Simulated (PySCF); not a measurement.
Geometry:
| atom | x (Å) | y (Å) | z (Å) |
| --- | --- | --- | --- |
| C1 | -0.846 | -0.965 | -0.133 |
| C2 | -1.161 | 0.414 | 0.411 |
| S3 | 0.280 | 1.191 | 1.228 |
| Ge4 | 1.780 | 0.491 | -0.262 |
| S5 | 0.486 | -0.931 | -1.387 |
| H6 | -0.581 | -1.655 | 0.681 |
| H7 | -1.725 | -1.373 | -0.658 |
| H8 | -1.932 | 0.342 | 1.195 |
| H9 | -1.540 | 1.071 | -0.386 |
| H10 | 2.961 | -0.162 | 0.478 |
| H11 | 2.288 | 1.582 | -1.222 |

Geometry: PBE0-D3(BJ)/def2-SVP; GIAO absolute shieldings from PySCF, gas phase, non-relativistic, averaged over equivalent atoms.

At PBE0/pcSseg-1 (153 basis functions, 20 s wall time on 1 thread of an x86-64 server CPU, shared host):
```csv
atoms,σ (ppm)
C1/C2,142.6
S3/S5,623.1
Ge4,1319.0
H10/H11,25.64
H6/H7/H8/H9,28.60
```

Predict the values at wB97X-D/pcSseg-2 on the same geometry.

## Answers


| atoms | σ at wB97X-D/pcSseg-2 | change |
| --- | --- | --- |
| C1/C2 | 142.4 | -0.2 |
| S3/S5 | 612.9 | -10.2 |
| Ge4 | 1332.0 | +13.0 |
| H10/H11 | 25.77 | +0.13 |
| H6/H7/H8/H9 | 28.59 | -0.01 |

The largest change is at Ge4 (germanium bonded to 2 S, 2 H, in a 5-membered ring). Cost: 305 basis functions, 86 s wall time on 1 thread of an x86-64 server CPU, shared host.

Relativistic effects, spin–orbit coupling among them, are left out; they matter for Ge and for the light atoms bonded to it.
